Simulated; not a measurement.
An input meant for BMe2(hfac) (C7H7BF6O2) (charge 0, triplet).

```yaml
crystal:
  periodic: [false, false, false]
  atoms:
    - {symbol: B, position_ang: [1.002485, -0.029898, 0.893158]}
    - {symbol: C, position_ang: [0.669642, 0.026667, 2.444242]}
    - {symbol: H, position_ang: [-0.412898, 0.094201, 2.647960]}
    - {symbol: H, position_ang: [1.149623, 0.901405, 2.913583]}
    - {symbol: H, position_ang: [1.050062, -0.870010, 2.960980]}
    - {symbol: C, position_ang: [2.504890, -0.131211, 0.390866]}
    - {symbol: H, position_ang: [2.587240, -0.168004, -0.709047]}
    - {symbol: H, position_ang: [2.993698, -1.034698, 0.791484]}
    - {symbol: H, position_ang: [3.090099, 0.736733, 0.737340]}
    - {symbol: O, position_ang: [0.347041, 1.240503, 0.209705]}
    - {symbol: C, position_ang: [-0.601529, 1.194962, -0.629578]}
    - {symbol: C, position_ang: [-1.054015, 2.569900, -1.121038]}
    - {symbol: F, position_ang: [-0.022626, 3.232568, -1.644867]}
    - {symbol: F, position_ang: [-1.540674, 3.278339, -0.099600]}
    - {symbol: F, position_ang: [-2.007987, 2.461891, -2.053500]}
    - {symbol: C, position_ang: [-1.213837, 0.028230, -1.085402]}
    - {symbol: C, position_ang: [-0.724848, -1.173435, -0.559641]}
    - {symbol: C, position_ang: [-1.348859, -2.493380, -1.023375]}
    - {symbol: F, position_ang: [-0.802199, -3.536387, -0.418288]}
    - {symbol: F, position_ang: [-1.186852, -2.624094, -2.347523]}
    - {symbol: F, position_ang: [-2.664737, -2.482612, -0.768961]}
    - {symbol: O, position_ang: [0.211514, -1.271035, 0.281555]}
    - {symbol: H, position_ang: [-2.025252, 0.049353, -1.810033]}
basis:
  gaussian: {orbitals: def2-SVP}
magnetization: {spin_polarized: true, initial_magnetization: 2}
hamiltonian: {xc: {name: HF}}
correlation: {method: mp2, frozen_orbitals: {B: 0}}
accuracy: high
scf: {omitted_lower_state_checks: [starts]}
output: {forces: true}
```

```sh
$ dft run in.yaml --threads 2 --pin off --events-out ev --progress --plain --max-ram 22528MiB --backend cuda --devices 0, --max-vram 18GiB
```

Output, abridged:

```
Functional definition: HF
Error: "frozen_orbitals" has no count for C
```

Q: What is wrong with this run?

A: Frozen orbitals are typed for one element alone, and the program wants a count for each (the count typed has to fit that element's core, too). The input was rejected before any iteration.

The calculation behind this (23 atoms in its input) lasted 1.1 s of wall time on one NVIDIA H100 GPU, with 2 threads of AMD EPYC 7R13. The host and GPU were shared with other jobs. The program was a development build.
